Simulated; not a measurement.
Reactions of `B[CH]([GaH2])[SiH2]F`.

Program: an electronic-structure code. Geometries: PBE0-D4/def2-TZVP. ΔE: electronic, gas phase. CCSD(T)/CBS adds triple-zeta CCSD(T) − MP2 to the extrapolated MP2 energy (def2 sets, frozen cores). This one scheme is used for every species. For Ga, Se outer-core shells are correlated without core-valence functions, which leaves a few kJ/mol of doubt a bond. Scalar relativity is left out up to krypton. One conformer a species, not always the lowest. Close contacts that the SMILES don't draw, and that count in the energies: Ga···S 2.53 Å in `S[PH][GaH2]`.

(1) Order these by ΔE at CCSD(T)/CBS, lowest first. (Estimate.)
A. `B[CH]([GaH2])[SiH2]F` + `CN[SiH2]O` → `CN([SiH2]O)[SiH2]F` + `B[CH2][GaH2]`
B. `B[CH]([GaH2])[SiH2]F` + `C[SiH3]` → `C[SiH2][GaH2]` + `BC[SiH2]F`
C. `B[CH]([GaH2])[SiH2]F` + `O=CO` → `O=CO[SiH2]F` + `B[CH2][GaH2]`
D. `B[CH]([GaH2])[SiH2]F` + `[CH3][AlH][CH3]` → `[CH3][AlH][CH2][SiH2]F` + `B[CH2][GaH2]`
E. `B[CH]([GaH2])[SiH2]F` + `CC(C)F` → `C[CH](C)[GaH2]` + `BC(F)[SiH2]F`
F. `B[CH]([GaH2])[SiH2]F` + `PS` → `S[PH][GaH2]` + `BC[SiH2]F`
G. `B[CH]([GaH2])[SiH2]F` + `O[SiH](F)F` → `F[SiH2]O[SiH](F)F` + `B[CH2][GaH2]`
H. `B[CH]([GaH2])[SiH2]F` + `C[SeH]` → `C[Se][GaH2]` + `BC[SiH2]F`

Largest T1 diagnostic: 0.016, for `O=CO`.

## Answers

(1) G (-23.2 kcal/mol), H (-19.2 kcal/mol), C (-15.3 kcal/mol), A (-12.1 kcal/mol), F (-6.9 kcal/mol), D (+1.4 kcal/mol), B (+6.4 kcal/mol), E (+30.2 kcal/mol).

Wall-clock times of runs on species here (5 to 14 atoms): PBE0-D4/def2-TZVP relaxation (20 runs), 2.9 s to 2.5 min each on 2 to 4 threads, plus one NVIDIA H100 GPU for one of the runs; PBE0-D4/def2-TZVP vibrational analysis (18 runs), 18 s to 3 min each on 2 to 4 threads, plus one NVIDIA H100 GPU for one of the runs. They ran on various AMD EPYC and Arm Neoverse processors (where recorded). Some hosts and some GPUs were shared, and the program was a development build.
